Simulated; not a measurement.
**Molecular dynamics of C4H12FGa**

Input:

```yaml
crystal:
  periodic: [false, false, false]
  atoms:
    - { symbol: Ga, position_ang: [-0.180851, -0.172222, -0.030377] }
    - { symbol: C, position_ang: [-0.237498, 0.187069, 2.106057] }
    - { symbol: H, position_ang: [-1.145626, 0.823427, 1.983711] }
    - { symbol: H, position_ang: [-0.596151, -0.539215, 2.876482] }
    - { symbol: C, position_ang: [0.947466, 0.996771, 2.646691] }
    - { symbol: H, position_ang: [0.732985, 1.467383, 3.62972] }
    - { symbol: H, position_ang: [1.845849, 0.358964, 2.779468] }
    - { symbol: H, position_ang: [1.239185, 1.811095, 1.952446] }
    - { symbol: C, position_ang: [1.420154, 0.614996, -0.875544] }
    - { symbol: H, position_ang: [1.623987, 0.121959, -1.847401] }
    - { symbol: H, position_ang: [1.271514, 1.696782, -1.071724] }
    - { symbol: H, position_ang: [2.309806, 0.497575, -0.226806] }
    - { symbol: C, position_ang: [-1.979019, -0.5232, -0.76828] }
    - { symbol: H, position_ang: [-2.585708, -1.119954, -0.05915] }
    - { symbol: H, position_ang: [-2.511171, 0.431028, -0.962344] }
    - { symbol: H, position_ang: [-1.915337, -1.07416, -1.72795] }
    - { symbol: F, position_ang: [0.435583, -1.996328, 0.862084] }
    - { symbol: H, position_ang: [0.163731, -1.16637, 1.54592] }
basis:
  gaussian: { orbitals: def2-SVP }
hamiltonian:
  xc: pbe
md:
  timestep: 0.5
  n_steps: 200
  ensemble: nve
  temperature: 300.0
  initial_velocities: maxwell_boltzmann
  seed: 10031
```

Run as:

```bash
$ dft run input.yaml --threads 4 --pin off --max-ram 5120MiB --backend cpu --events-out ev --progress --plain --runs-dir out
```

It starts at the highest image of a converged band. Of that band: Neighbouring images differ by up to 1.4 eV, so the band resolves the path poorly. A vibrational analysis at the climbing image gives one clearly imaginary mode, 536i cm⁻¹: a first-order saddle point.

Output, in part (one step line in 4, the closing report, with atoms numbered from 0):

```
md step     0: t =     0.00 fs  T =   300.0 K  F+E_penalty+E_count = -59410.00792819 eV  E_kin = 0.620448 eV  conserved = -59409.38748019 eV  (30 SCF iters)
md step     4: t =     2.00 fs  T =   222.9 K  F+E_penalty+E_count = -59409.84610916 eV  E_kin = 0.461037 eV  conserved = -59409.38507247 eV  (31 SCF iters)
md step     8: t =     4.00 fs  T =   181.6 K  F+E_penalty+E_count = -59409.76134116 eV  E_kin = 0.375575 eV  conserved = -59409.38576576 eV  (32 SCF iters)
md step    12: t =     6.00 fs  T =   148.3 K  F+E_penalty+E_count = -59409.69282063 eV  E_kin = 0.306698 eV  conserved = -59409.38612218 eV  (32 SCF iters)
md step    16: t =     8.00 fs  T =    90.1 K  F+E_penalty+E_count = -59409.57075918 eV  E_kin = 0.186440 eV  conserved = -59409.38431927 eV  (32 SCF iters)
md step    20: t =    10.00 fs  T =   152.0 K  F+E_penalty+E_count = -59409.70064867 eV  E_kin = 0.314400 eV  conserved = -59409.38624845 eV  (32 SCF iters)
md step    24: t =    12.00 fs  T =   168.4 K  F+E_penalty+E_count = -59409.73473566 eV  E_kin = 0.348266 eV  conserved = -59409.38646948 eV  (30 SCF iters)
md step    28: t =    14.00 fs  T =   129.0 K  F+E_penalty+E_count = -59409.65156616 eV  E_kin = 0.266881 eV  conserved = -59409.38468541 eV  (30 SCF iters)
md step    32: t =    16.00 fs  T =   165.3 K  F+E_penalty+E_count = -59409.72857116 eV  E_kin = 0.341789 eV  conserved = -59409.38678173 eV  (30 SCF iters)
md step    36: t =    18.00 fs  T =   124.4 K  F+E_penalty+E_count = -59409.64240547 eV  E_kin = 0.257239 eV  conserved = -59409.38516662 eV  (32 SCF iters)
md step    40: t =    20.00 fs  T =   134.9 K  F+E_penalty+E_count = -59409.66389264 eV  E_kin = 0.279032 eV  conserved = -59409.38486063 eV  (31 SCF iters)
md step    44: t =    22.00 fs  T =   216.3 K  F+E_penalty+E_count = -59409.83443390 eV  E_kin = 0.447398 eV  conserved = -59409.38703628 eV  (32 SCF iters)
md step    48: t =    24.00 fs  T =   197.9 K  F+E_penalty+E_count = -59409.79430502 eV  E_kin = 0.409236 eV  conserved = -59409.38506901 eV  (31 SCF iters)
md step    52: t =    26.00 fs  T =   214.6 K  F+E_penalty+E_count = -59409.83010744 eV  E_kin = 0.443767 eV  conserved = -59409.38634080 eV  (31 SCF iters)
md step    56: t =    28.00 fs  T =   190.4 K  F+E_penalty+E_count = -59409.77983792 eV  E_kin = 0.393778 eV  conserved = -59409.38606000 eV  (31 SCF iters)
md step    60: t =    30.00 fs  T =   139.6 K  F+E_penalty+E_count = -59409.67332130 eV  E_kin = 0.288727 eV  conserved = -59409.38459412 eV  (32 SCF iters)
md step    64: t =    32.00 fs  T =   187.8 K  F+E_penalty+E_count = -59409.77464037 eV  E_kin = 0.388372 eV  conserved = -59409.38626814 eV  (32 SCF iters)
md step    68: t =    34.00 fs  T =   195.4 K  F+E_penalty+E_count = -59409.79010685 eV  E_kin = 0.404155 eV  conserved = -59409.38595136 eV  (31 SCF iters)
md step    72: t =    36.00 fs  T =   193.3 K  F+E_penalty+E_count = -59409.78505187 eV  E_kin = 0.399764 eV  conserved = -59409.38528766 eV  (31 SCF iters)
md step    76: t =    38.00 fs  T =   217.7 K  F+E_penalty+E_count = -59409.83727758 eV  E_kin = 0.450165 eV  conserved = -59409.38711224 eV  (29 SCF iters)
md step    80: t =    40.00 fs  T =   140.1 K  F+E_penalty+E_count = -59409.67453291 eV  E_kin = 0.289702 eV  conserved = -59409.38483059 eV  (32 SCF iters)
md step    84: t =    42.00 fs  T =   142.1 K  F+E_penalty+E_count = -59409.67937231 eV  E_kin = 0.293898 eV  conserved = -59409.38547465 eV  (32 SCF iters)
md step    88: t =    44.00 fs  T =   178.4 K  F+E_penalty+E_count = -59409.75556637 eV  E_kin = 0.369001 eV  conserved = -59409.38656562 eV  (31 SCF iters)
md step    92: t =    46.00 fs  T =   169.5 K  F+E_penalty+E_count = -59409.73536358 eV  E_kin = 0.350605 eV  conserved = -59409.38475879 eV  (30 SCF iters)
md step    96: t =    48.00 fs  T =   229.0 K  F+E_penalty+E_count = -59409.86072992 eV  E_kin = 0.473643 eV  conserved = -59409.38708670 eV  (30 SCF iters)
md step   100: t =    50.00 fs  T =   200.6 K  F+E_penalty+E_count = -59409.80069198 eV  E_kin = 0.414830 eV  conserved = -59409.38586235 eV  (31 SCF iters)
md step   104: t =    52.00 fs  T =   156.9 K  F+E_penalty+E_count = -59409.70960971 eV  E_kin = 0.324490 eV  conserved = -59409.38511946 eV  (30 SCF iters)
md step   108: t =    54.00 fs  T =   178.8 K  F+E_penalty+E_count = -59409.75601500 eV  E_kin = 0.369827 eV  conserved = -59409.38618811 eV  (30 SCF iters)
md step   112: t =    56.00 fs  T =   179.1 K  F+E_penalty+E_count = -59409.75601205 eV  E_kin = 0.370357 eV  conserved = -59409.38565484 eV  (30 SCF iters)
md step   116: t =    58.00 fs  T =   203.9 K  F+E_penalty+E_count = -59409.80714571 eV  E_kin = 0.421596 eV  conserved = -59409.38554931 eV  (30 SCF iters)
md step   120: t =    60.00 fs  T =   252.8 K  F+E_penalty+E_count = -59409.91007786 eV  E_kin = 0.522820 eV  conserved = -59409.38725829 eV  (30 SCF iters)
md step   124: t =    62.00 fs  T =   185.0 K  F+E_penalty+E_count = -59409.76789157 eV  E_kin = 0.382708 eV  conserved = -59409.38518332 eV  (30 SCF iters)
md step   128: t =    64.00 fs  T =   165.1 K  F+E_penalty+E_count = -59409.72681550 eV  E_kin = 0.341438 eV  conserved = -59409.38537730 eV  (31 SCF iters)
md step   132: t =    66.00 fs  T =   180.7 K  F+E_penalty+E_count = -59409.76058891 eV  E_kin = 0.373751 eV  conserved = -59409.38683764 eV  (30 SCF iters)
md step   136: t =    68.00 fs  T =   150.7 K  F+E_penalty+E_count = -59409.69576886 eV  E_kin = 0.311743 eV  conserved = -59409.38402587 eV  (31 SCF iters)
md step   140: t =    70.00 fs  T =   251.8 K  F+E_penalty+E_count = -59409.90806296 eV  E_kin = 0.520666 eV  conserved = -59409.38739733 eV  (31 SCF iters)
md step   144: t =    72.00 fs  T =   241.9 K  F+E_penalty+E_count = -59409.88615113 eV  E_kin = 0.500196 eV  conserved = -59409.38595495 eV  (30 SCF iters)
md step   148: t =    74.00 fs  T =   204.9 K  F+E_penalty+E_count = -59409.80898990 eV  E_kin = 0.423665 eV  conserved = -59409.38532493 eV  (31 SCF iters)
md step   152: t =    76.00 fs  T =   202.8 K  F+E_penalty+E_count = -59409.80628448 eV  E_kin = 0.419460 eV  conserved = -59409.38682438 eV  (31 SCF iters)
md step   156: t =    78.00 fs  T =   131.4 K  F+E_penalty+E_count = -59409.65678178 eV  E_kin = 0.271757 eV  conserved = -59409.38502492 eV  (31 SCF iters)
md step   160: t =    80.00 fs  T =   144.8 K  F+E_penalty+E_count = -59409.68491107 eV  E_kin = 0.299416 eV  conserved = -59409.38549473 eV  (32 SCF iters)
md step   164: t =    82.00 fs  T =   202.9 K  F+E_penalty+E_count = -59409.80631571 eV  E_kin = 0.419716 eV  conserved = -59409.38660012 eV  (31 SCF iters)
md step   168: t =    84.00 fs  T =   197.0 K  F+E_penalty+E_count = -59409.79310445 eV  E_kin = 0.407480 eV  conserved = -59409.38562430 eV  (31 SCF iters)
md step   172: t =    86.00 fs  T =   205.4 K  F+E_penalty+E_count = -59409.81057804 eV  E_kin = 0.424703 eV  conserved = -59409.38587495 eV  (31 SCF iters)
md step   176: t =    88.00 fs  T =   195.5 K  F+E_penalty+E_count = -59409.79125880 eV  E_kin = 0.404255 eV  conserved = -59409.38700371 eV  (30 SCF iters)
md step   180: t =    90.00 fs  T =   119.8 K  F+E_penalty+E_count = -59409.63205083 eV  E_kin = 0.247772 eV  conserved = -59409.38427869 eV  (31 SCF iters)
md step   184: t =    92.00 fs  T =   171.5 K  F+E_penalty+E_count = -59409.74111246 eV  E_kin = 0.354652 eV  conserved = -59409.38646002 eV  (31 SCF iters)
md step   188: t =    94.00 fs  T =   191.9 K  F+E_penalty+E_count = -59409.78311604 eV  E_kin = 0.396960 eV  conserved = -59409.38615647 eV  (31 SCF iters)
md step   192: t =    96.00 fs  T =   194.5 K  F+E_penalty+E_count = -59409.78749873 eV  E_kin = 0.402315 eV  conserved = -59409.38518375 eV  (31 SCF iters)
md step   196: t =    98.00 fs  T =   236.0 K  F+E_penalty+E_count = -59409.87556486 eV  E_kin = 0.488168 eV  conserved = -59409.38739679 eV  (31 SCF iters)
md step   200: t =   100.00 fs  T =   153.4 K  F+E_penalty+E_count = -59409.70226289 eV  E_kin = 0.317269 eV  conserved = -59409.38499363 eV  (31 SCF iters)
Total energy: -59409.70230438 eV, -2183.2662903435 hartree
Atom 0 at    -0.251110     0.009274     0.017677 Å, force     1.066107     0.096656    -0.091250 eV/Å
Atom 1 at    -0.308512     0.446442     2.030380 Å, force    -0.244815     0.013207    -0.469753 eV/Å
Atom 2 at    -1.002355     1.314290     2.052804 Å, force     0.219229     0.424794     0.017774 eV/Å
Atom 3 at    -0.948673    -0.251891     2.623029 Å, force     0.304341    -0.371215    -0.005370 eV/Å
Atom 4 at     1.074165     0.695835     2.660073 Å, force    -0.579357     0.816663     0.224156 eV/Å
Atom 5 at     1.067560     0.842591     3.765249 Å, force    -0.191499     0.001113    -0.082397 eV/Å
Atom 6 at     1.680197    -0.178234     2.471032 Å, force     0.821157    -0.683729    -0.116257 eV/Å
Atom 7 at     1.608433     1.588374     2.242568 Å, force    -0.252838    -0.360610    -0.056077 eV/Å
Atom 8 at     1.358679     0.614980    -1.098441 Å, force    -1.385125     1.081468     0.116674 eV/Å
Atom 9 at     1.582985    -0.063003    -1.925131 Å, force     0.439762    -0.728761     0.033984 eV/Å
Atom 10 at     1.108640     1.555399    -1.683198 Å, force    -0.036358    -0.297922     0.651988 eV/Å
Atom 11 at     2.180393     0.863160    -0.416511 Å, force     0.562216    -0.149806    -0.126620 eV/Å
Atom 12 at    -1.751944    -0.786230    -0.932974 Å, force    -1.809159     0.925893     1.290630 eV/Å
Atom 13 at    -2.272052    -1.556619    -0.305254 Å, force     0.018124     0.375891    -0.189939 eV/Å
Atom 14 at    -2.501661     0.051453    -1.172453 Å, force     0.565908    -0.853745     0.246404 eV/Å
Atom 15 at    -1.496167    -1.254811    -1.852082 Å, force     0.559611    -0.604710    -1.433773 eV/Å
Atom 16 at     0.519140    -2.351395     1.040523 Å, force    -0.782439     1.090411     1.182475 eV/Å
Atom 17 at     0.073948    -1.834421     1.746025 Å, force     0.725135    -0.775598    -1.192648 eV/Å
Dipole moment:    -0.180558     0.134813     0.255607 e Å
```

All steps were run. The conserved energy stayed within 0.2 meV per atom of its start (net change 0.14 meV per atom), so the integration is sound. A run of 0.1 ps of so small a system gives no equilibrium averages. The orbitals stay closed-shell, which can raise the energy where a bond breaks towards radicals; this wasn't checked here.

Between its relaxed ends the band would form Ga1–F17, C2–H18 and break Ga1–C2, F17–H18. These pairs go: Ga1–F17 2.12 → 2.69 Å, C2–H18 1.52 → 2.33 Å, Ga1–C2 2.17 → 2.06 Å, F17–H18 1.11 → 0.98 Å. In the last frame they stand as before the step (other bonds may differ from the relaxed reactants and products). Also parted: Ga1–H18 1.90 → 2.55 Å. It ends as C4H11Ga + FH. Pairs count as bonded within 1.25 times the sum of covalent radii (0.12 Å more for H–H).

Last frame:

```xyz
18
Properties=species:S:1:pos:R:3
Ga -0.251 0.009 0.018
C -0.308 0.446 2.030
H -1.002 1.314 2.053
H -0.949 -0.252 2.623
C 1.074 0.696 2.660
H 1.068 0.843 3.765
H 1.680 -0.178 2.471
H 1.608 1.588 2.243
C 1.359 0.615 -1.098
H 1.583 -0.063 -1.925
H 1.109 1.555 -1.683
H 2.180 0.863 -0.416
C -1.752 -0.786 -0.933
H -2.272 -1.557 -0.305
H -2.502 0.051 -1.173
H -1.496 -1.255 -1.852
F 0.519 -2.351 1.040
H 0.074 -1.834 1.746
```

Time of the run: 6.4 min on 4 threads of Arm Neoverse V2, with other jobs on the host, peak memory 0.25 GiB.
